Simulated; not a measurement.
Basis sets compared for GaMe2Ph (C₈H₁₁Ga). Charge 0, multiplicity 1. Geometry PBE-D4/def2-SVP. The program on 2 threads of AMD EPYC 7R13 on a shared host and a share (18 GiB) of an NVIDIA H100 80GB HBM3; times are rough, and most runs start from earlier orbitals.

| atom | x (Å) | y (Å) | z (Å) |
| --- | --- | --- | --- |
| Ga1 | -0.2778 | -1.3151 | 0.8147 |
| C2 | -1.7378 | -2.5102 | 0.2017 |
| H3 | -1.7248 | -2.6260 | -0.9017 |
| H4 | -2.7200 | -2.0638 | 0.4684 |
| H5 | -1.6858 | -3.5147 | 0.6658 |
| C6 | 0.8491 | -1.6926 | 2.4032 |
| H7 | 0.9856 | -0.7824 | 3.0229 |
| H8 | 1.8607 | -2.0130 | 2.0730 |
| H9 | 0.4299 | -2.4967 | 3.0395 |
| C10 | 0.0713 | 0.3387 | -0.2092 |
| C11 | 1.1444 | 1.1970 | 0.1294 |
| C12 | 1.3989 | 2.3705 | -0.5986 |
| C13 | 0.5739 | 2.7137 | -1.6825 |
| C14 | -0.4996 | 1.8799 | -2.0371 |
| C15 | -0.7429 | 0.7052 | -1.3072 |
| H16 | 1.7975 | 0.9452 | 0.9821 |
| H17 | 2.2408 | 3.0242 | -0.3193 |
| H18 | 0.7689 | 3.6349 | -2.2540 |
| H19 | -1.1468 | 2.1479 | -2.8876 |
| H20 | -1.5855 | 0.0574 | -1.6032 |

Binding counts from free atoms (Ga doublet, C triplet, H doublet) in the same basis, without a counterpoise term.

| level | functions | energy (Eh) | HOMO (eV) | LUMO (eV) | binding per atom (eV) | wall time |
| --- | --- | --- | --- | --- | --- | --- |
| PBE-D4/def2-SVP | 199 | -2235.1663 | -6.14 | -1.89 | 4.63 | 3.8 s |
| PBE0-D4/def2-SVP | 199 | -2235.2496 | -7.15 | -1.12 | 4.57 | 4.6 s |

(1) Estimate the rows for PBE-D4/def2-TZVP, PBE0-D4/def2-TZVP (with forces).

Answers

(1) 
| level | functions | energy (Eh) | HOMO (eV) | LUMO (eV) | binding per atom (eV) | wall time |
| --- | --- | --- | --- | --- | --- | --- |
| PBE-D4/def2-TZVP | 362 | -2235.7463 | -6.21 | -1.99 | 4.58 | 3.6 s |
| PBE0-D4/def2-TZVP (with forces) | 362 | -2235.8219 | -7.18 | -1.18 | 4.51 | 8.5 s |
